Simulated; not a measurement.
Input (CCSD(T)/aug-cc-pVDZ):

Input:
```yaml
crystal:
  periodic: [false, false, false]
  atoms:
    - {symbol: B, position_ang: [0.11956204, 0.20438511, 0.05739984]}
    - {symbol: H, position_ang: [-1.03969664, -0.32502172, 0.16632257]}
    - {symbol: H, position_ang: [-0.18756538, -0.93286924, 0.55573881]}
    - {symbol: H, position_ang: [0.62945182, 0.23596541, -1.00906060]}
basis:
  gaussian:
    orbitals: aug-cc-pVDZ
magnetization: {spin_polarized: true, initial_magnetization: 2}
correlation: {method: ccsd_t, electrons: outside_noble_gas}
output: {forces: true}
```

Output:

```
WARN dft: RAYON_NUM_THREADS=1 ignored (pool sized by the plan → 1); use --threads N
Functional definition: HF
integrals: 0.03 GiB planned
480 factors; integrals over basis functions are off by at most 9.7e-4 eV
mean field: 0.08 GiB planned
mean field evaluation 1: about -713.7223 eV, gradient 8.6e0 eV
mean field evaluation 2: about -713.7224 eV, gradient 8.6e0 eV
mean field evaluation 4: about -714.6107 eV, gradient 8.5e-1 eV
mean field evaluation 8: about -714.6278 eV, gradient 3.7e-4 eV
mean field evaluation 16: about -714.6282 eV, gradient 1.2e-1 eV
mean field -714.62779420 eV, -26.2620870447 hartree, gradient 1.4e-6 eV, S^2 2.008072; 0 other end points of the search recorded, 0 dependent functions left out
1 core orbitals not correlated
reference -714.62779420 eV, -26.2620870447 hartree; 4, 2 occupied and 45, 47 virtual orbitals, 480 factors
densities: 0.17 GiB planned
second order -2.39626043 eV of doubles, -0.00000000 eV of singles
coupled cluster: 0.13 GiB planned
cycle   1  -2.83917352 eV  change   -4.4e-1 eV  update   4.6e-2
cycle   2  -2.99193992 eV  change   -1.5e-1 eV  update   1.7e-2
cycle   3  -2.99819231 eV  change   -6.3e-3 eV  update   4.7e-3
cycle   4  -2.99853857 eV  change   -3.5e-4 eV  update   1.3e-3
cycle   5  -2.99839633 eV  change    1.4e-4 eV  update   4.6e-4
cycle   6  -2.99840488 eV  change   -8.5e-6 eV  update   1.7e-4
cycle   7  -2.99846876 eV  change   -6.4e-5 eV  update   6.1e-5
cycle   8  -2.99846241 eV  change    6.3e-6 eV  update   2.3e-5
cycle   9  -2.99845477 eV  change    7.6e-6 eV  update   8.1e-6
cycle  10  -2.99845759 eV  change   -2.8e-6 eV  update   2.6e-6
perturbative correction -0.06516426 eV, -0.0023947423 hartree
the calculation of the forces begins
Total energy: -717.69141605 eV, -26.3746730711 hartree
Atom 0 at     0.119562     0.204385     0.057400 Å, force     0.126969     0.374923     0.307389 eV/Å
Atom 1 at    -1.039697    -0.325022     0.166323 Å, force    -0.165365    -0.170926     0.043275 eV/Å
Atom 2 at    -0.187565    -0.932869     0.555739 Å, force    -0.137813    -0.190579     0.055866 eV/Å
Atom 3 at     0.629452     0.235965    -1.009061 Å, force     0.176209    -0.013418    -0.406529 eV/Å
Dipole moment:    -0.181125    -0.236780     0.026748 e Å
```
